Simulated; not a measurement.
A set of 12 reactions (group exchange), with CCSD(T)/CBS values in kJ/mol:

```json
{"reaction": "`F[SiH2][SbH2]` + `FC(Br)Br` → `[SiH3][SbH2]` + `FC(F)(Br)Br`", "ΔE": "188.7"}
{"reaction": "`C[NH][Ga]([F])[F]` + `CC` → `C[CH2][Ga]([F])[F]` + CH₃NH₂", "ΔE": "39.5"}
{"reaction": "`[OH][AlH][NH][SiH3]` + `[AlH2][SiH2]O[SiH3]` → `[AlH2][SiH]([SiH3])O[SiH3]` + `[NH2][AlH][OH]`", "ΔE": "49.0"}
{"reaction": "`CN[SiH](N)F` + `C[CH2][GaH][Cl]` → `C[CH2][Ga]([CH3])[Cl]` + `N[SiH](N)F`", "ΔE": "-85.3"}
{"reaction": "`[SH][SnH3]` + `OCOC[SiH3]` → `[SiH3]C[O][SnH3]` + `OCS`", "ΔE": "53.9"}
{"reaction": "`C[CH](C)[Sn][OH]` + `OCS` → `[OH][Sn][SH]` + `CC(C)CO`", "ΔE": "-168.1"}
{"reaction": "`B[SiH](C)Cl` + `CF` → `B[SiH](C)CF` + HCl", "ΔE": "120.4"}
{"reaction": "`[SiH3]CC=S` + `CO[Si](O)(Cl)Cl` → `O[Si]([SiH3])(Cl)Cl` + `COCC=S`", "ΔE": "195.5"}
{"reaction": "`CO[SiH](C)[SeH]` + `C#C` → `C#C[SiH](C)OC` + H₂Se", "ΔE": "29.4"}
{"reaction": "`[CH3][AlH][B](C)F` + `C=CCI` → `[CH3][AlH][I]` + `C=CCB(C)F`", "ΔE": "-255.1"}
{"reaction": "`B[SiH2]N` + `C[O][AlH2]` → `[BH2][AlH][O]C` + `N[SiH3]`", "ΔE": "8.7"}
{"reaction": "`N[SiH3]` + `[OH][GeH2][SiH3]` → `[OH][GeH2][SiH2][SiH3]` + NH₃", "ΔE": "31.4"}
```

Program: an electronic-structure code. Geometries: PBE0-D4/def2-TZVP. ΔE: electronic, gas phase. CBS: MP2 limit from def2 TZ/QZ plus the TZ coupled-cluster correction, frozen cores. This one scheme is used for every species. Functionals use def2-TZVPP. B3LYP here is the variant with VWN-RPA as its local correlation; programs differ in this. Elements past krypton have def2 core potentials. For Br, Ga, Ge, I, Sb, Se, Sn outer-core shells are correlated without core-valence functions, which leaves a few kJ/mol of doubt a bond. Scalar relativity is left out up to krypton. Each species was taken in one conformer, which may not be the lowest.

Q: Give the mean, mean absolute and largest difference (level minus CCSD(T)/CBS, kJ/mol) for: PBE-D4, r2SCAN-D4, B3LYP-D4, ωB97X-V, B2PLYP, PBE, r2SCAN, PBE0, MP2/def2-TZVPP, CCSD/def2-TZVPP, CCSD(T)/def2-TZVPP, HF/def2-QZVPP, MP2/CBS(def2), CCSD/CBS(def2). (An estimate is asked.)

A: Computed: 
```csv
level,mean,mean absolute,largest
PBE-D4,-5.5,11.2,-24.1
r2SCAN-D4,-2.6,5.3,-17.0
B3LYP-D4,-0.2,3.8,9.0
ωB97X-V,-1.0,4.5,-14.5
B2PLYP,1.2,3.4,7.8
PBE,-5.3,10.6,-26.2
r2SCAN,-2.4,5.2,-16.8
PBE0,-3.4,6.9,-16.6
MP2/def2-TZVPP,2.4,5.0,12.3
CCSD/def2-TZVPP,0.9,3.7,6.5
CCSD(T)/def2-TZVPP,0.1,3.3,-6.6
HF/def2-QZVPP,6.0,13.8,26.3
MP2/CBS(def2),2.3,5.9,14.4
CCSD/CBS(def2),0.8,1.9,3.7
```

The largest T1 diagnostic in the set is 0.017, for `[OH][Sn][SH]` (customary mark 0.02).

CCSD(T)/CBS is a level of theory with its own doubt, and the functionals carry their triple-zeta basis error, so these figures describe this set and don't rank the functionals.

Wall-clock times of runs on species here (2 to 15 atoms): PBE-D4/def2-TZVPP single point (46 runs), 0.25 to 8 s each on 2 to 8 threads, plus one NVIDIA H100 GPU for 4 of the runs; B3LYP-D4/def2-TZVPP single point (46 runs), 0.25 to 16 s each on 2 to 8 threads, plus one NVIDIA H100 GPU for 4 of the runs; MP2/def2-QZVPP single point (35 runs), 2.8 to 45 s each on 2 to 8 threads, plus one NVIDIA H100 GPU for 3 of the runs; PBE0-D4/def2-TZVP vibrational analysis (38 runs), 1.5 s to 3.7 min each on 2 to 8 threads, plus one NVIDIA H100 GPU for 2 of the runs. They ran on various AMD EPYC, Arm Neoverse and Intel Xeon processors (where recorded). Some hosts and some GPUs were shared, so the times are rough. The program was a development build.
